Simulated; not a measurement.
Results of a calculation; reference values are marked as such.
Correlation energies from several functionals, in hartree. Species: Rb+ [Kr]; Sr [Kr] 5s2; Og [Rn] 5f14 6d10 7s2 7p6. Level of theory: non-relativistic Kohn-Sham, PBE, spin-polarised, spherical densities, point nucleus (a radial shooting solver on a logarithmic mesh with Libxc functionals). Every spin shell is full or empty, so the densities are truly spherical. Functionals are evaluated on that one density, not self-consistently.

| functional | Rb+ | Sr | Og |
|---|---|---|---|
| PW92 | -3.3266 | -3.4411 | -12.886 |
| VWN5 | -3.3416 | -3.4562 | -12.934 |
| PZ | -3.3247 | -3.4395 | -12.908 |
| Wigner | -1.9186 | -1.9973 | -6.4050 |
| Chachiyo | -3.2791 | -3.3924 | -12.761 |
| PBEsol | -2.0453 | -2.1136 | -8.7232 |
| LYP | -1.7731 | -1.8350 | -6.5808 |
| P86 | -2.0373 | -2.1122 | -8.7845 |
| AM05 | -3.0765 | -3.1806 | -12.236 |
| OP (B88) | -1.7160 | -1.7662 | -6.4979 |
| B95 | -2.1578 | -2.2314 | -9.8547 |
| Tao-Mo | -1.7137 | -1.7687 | -7.7220 |

Run times: 3 timed runs behind this took 0.16 to 0.35 s of wall time each, on one thread (processor not recorded).
